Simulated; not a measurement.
Mulliken charges of CH₂F₂GaSb, SMILES `F[C]1(F)[GaH][SbH]1` from PBE/def2-TZVPP (PBE0-D4/def2-TZVP geometry).

| atom | x (Å) | y (Å) | z (Å) | charge (e) |
| --- | --- | --- | --- | --- |
| F1 | 1.419 | -0.298 | 1.334 | -0.140 |
| C2 | 0.402 | -0.664 | 0.527 | 0.145 |
| F3 | 0.100 | -1.956 | 0.825 | -0.154 |
| Ga4 | -1.083 | 0.494 | -0.075 | 0.109 |
| Sb5 | 0.712 | -0.377 | -1.703 | 0.106 |
| H6 | -2.221 | 1.508 | 0.214 | 0.021 |
| H7 | 0.671 | 1.293 | -1.122 | -0.087 |

Q: By hand: the dipole of these point charges (1 e Å = 4.8032 D).

A: Σ q r = (-0.303, 0.180, -0.324) e Å, of length 0.479 e Å = 2.30 D.

Q: How does the dipole of the full density compare? (An estimate is asked.)

A: Computed: (-0.266, 0.169, -0.198) e Å, 1.79 D; the point charges give 1.28 times that, at 11° from its direction.

Point charges leave out the atoms' own dipoles, such as those of lone pairs, and Mulliken's split depends on the basis, so the two needn't agree.

Wall times of runs on this molecule (7 atoms): PBE0-D4/def2-TZVPP single point, 3.6 s; PBE0-D4/def2-TZVP relaxation, 92 s; PBE0-D4/def2-TZVP vibrational analysis, 2.5 min. They ran on 4 threads (processor not recorded). The program was a development build.
